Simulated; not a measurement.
Reactions of C$_{2}$H$_{6}$BF$_{2}$N (`CB(F)C(N)F`).

Program: an electronic-structure code. Geometries: PBE0-D4/def2-TZVP. ΔE: electronic, gas phase. CBS: MP2 limit from def2 TZ/QZ plus the TZ coupled-cluster correction, frozen cores. This one scheme is used for every species. DFT in def2-TZVPP. def2 core potentials past Kr. For I, Se, Sn outer-core shells are correlated without core-valence functions, which leaves a few kJ/mol of doubt a bond. Scalar relativity is left out up to krypton. One conformer a species, not always the lowest. Close contacts that the SMILES don't draw, and that count in the energies: Al···F 2.01 Å in `CB(F)[NH][AlH2]`.

| reaction | HF/CBS(def2) (kJ/mol) | B2PLYP (kJ/mol) | ωB97X-V (kJ/mol) |
| --- | --- | --- | --- |
| `CB(F)C(N)F` + `C#[C][SnH3]` → `C#CB(C)F` + `N[CH](F)[SnH3]` | 8 | -7 | -2 |
| `CB(F)C(N)F` + H₂Se → `NC(F)[SeH]` + `CBF` | 48 | 43 | 48 |
| `CB(F)C(N)F` + BH₃ → `BB(C)F` + `NCF` | 6 | 5 | 7 |
| `CB(F)C(N)F` + `BC=C` → `C=CBB(C)F` + `NCF` | 13 | 11 | 13 |
| `CB(F)C(N)F` + HI → `CB(F)I` + `NCF` | -82 | -83 | -76 |
| `CB(F)C(N)F` + `[NH2][AlH2]` → `CB(F)[NH][AlH2]` + `NCF` | -133 | -133 | -130 |

Problem. Give the CCSD(T)/CBS values in the same order. (Best estimate.)

Solution. Computed: -5, 44, 7, 12, -84, -136 kJ/mol.

Largest T1 diagnostic: 0.014, for `C#[C][SnH3]`.

Wall-clock times of runs on species here (2 to 13 atoms): PBE0-D4/def2-TZVPP single point (16 runs), 0.35 to 3.2 s each; PBE0-D4/def2-TZVP vibrational analysis (13 runs), 3.5 s to 2.4 min each. They ran on 2 to 4 threads of various AMD EPYC, Arm Neoverse and Intel Xeon processors (where recorded). Some hosts were shared, so the times are rough. The program was a development build.
